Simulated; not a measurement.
Reaction (substitution at a C–C bond): `C[CH2][Al]([SiH3])[Cl]` + `N[SiH](O)Br` → `CO[SiH](N)Br` + `[CH3][Al]([SiH3])[Cl]`

Gas-phase electronic energies from the program, PBE0-D4/def2-TZVP geometries. CBS: MP2 limit from def2 TZ/QZ plus the TZ coupled-cluster correction, frozen cores. Functionals use def2-TZVPP. For Br outer-core shells are correlated without core-valence functions, which leaves a few kJ/mol of doubt a bond. Scalar relativity is left out up to krypton. Each species was taken in one conformer, which may not be the lowest.

`C[CH2][Al]([SiH3])[Cl]`:

Cartesian coordinates in Å:
```
C 0.337 0.016 1.871
C 0.042 -1.198 0.991
Al -0.240 -0.811 -0.901
Si -0.221 1.406 -1.948
Cl -0.570 -2.448 -2.193
H 0.482 -0.264 2.919
H -0.477 0.745 1.843
H 1.241 0.541 1.551
H -0.846 -1.732 1.353
H 0.854 -1.933 1.058
H 1.124 1.682 -2.532
H -0.505 2.491 -0.965
H -1.220 1.506 -3.047
```

`N[SiH](O)Br`:

Z-matrix (Å, degrees):
```
Si
O 1 1.631
Br 1 2.227 2 112.6
N 1 1.699 2 111.4 3 117.0
H 1 1.475 2 103.7 3 -115.7
H 2 0.960 1 116.8 3 -66.7
H 4 1.006 1 121.0 2 -145.9
H 4 1.007 1 121.4 2 61.0
```

`CO[SiH](N)Br`:

Z-matrix (Å, degrees):
```
C
O 1 1.411
H 1 1.091 2 108.0
H 1 1.094 2 111.0 3 -119.4
H 1 1.096 2 111.5 3 119.3
Si 2 1.631 1 124.5 3 -174.3
Br 6 2.229 2 107.6 1 -58.4
N 6 1.689 2 112.9 1 -177.4
H 6 1.479 2 110.0 1 59.5
H 8 1.007 6 120.8 2 -80.1
H 8 1.006 6 121.7 2 72.6
```

`[CH3][Al]([SiH3])[Cl]`:

```xyz
10

C    -0.131    1.662    1.007
Al    0.377   -0.179    0.653
Si   -0.150   -1.406   -1.401
Cl    1.462   -1.222    2.133
H    -1.219    1.777    0.962
H     0.285    2.330    0.245
H     0.210    2.006    1.986
H     0.369   -2.800   -1.392
H     0.424   -0.706   -2.587
H    -1.627   -1.464   -1.607
```

```tsv
level	ΔE (kcal/mol)
PBE	9.1
r2SCAN	8.7
PBE0	9.3
CCSD(T)/def2-TZVPP	9.2
```

Question: What does CCSD(T)/CBS give? (Best estimate.)

Answer: The calculation gave: +9.6 kcal/mol. The listed levels differ from it by -0.5, -0.9, -0.3, -0.4 kcal/mol.

Largest T1 diagnostic among the species: 0.011.

In def2-TZVPP, CCSD(T) changes the Hartree–Fock value by +2.3 kcal/mol (the triples alone add +0.1 kcal/mol) and MP2 changes it by +3.3 kcal/mol.

CCSD(T)/CBS has its own doubt, a few kJ/mol and more with outer-core shells, so smaller differences from it don't rank the levels.

Wall-clock times of runs on species here (8 to 13 atoms): PBE0-D4/def2-TZVPP single point (4 runs), 1.4 to 7.5 s each on 2 to 4 threads; PBE0-D4/def2-TZVP relaxation (4 runs), 13 to 63 s each on 2 to 4 threads, plus one NVIDIA H100 GPU for one of the runs; CCSD(T)/def2-TZVPP single point (4 runs), 5.5 s to 3.4 min each on 2 to 4 threads, plus one NVIDIA H100 GPU for one of the runs; PBE0-D4/def2-TZVP vibrational analysis (2 runs), 53 to 76 s each on 2 to 4 threads. They ran on various AMD EPYC, Arm Neoverse and Intel Xeon processors (where recorded). Some hosts and some GPUs were shared with other jobs. The program was a development build.
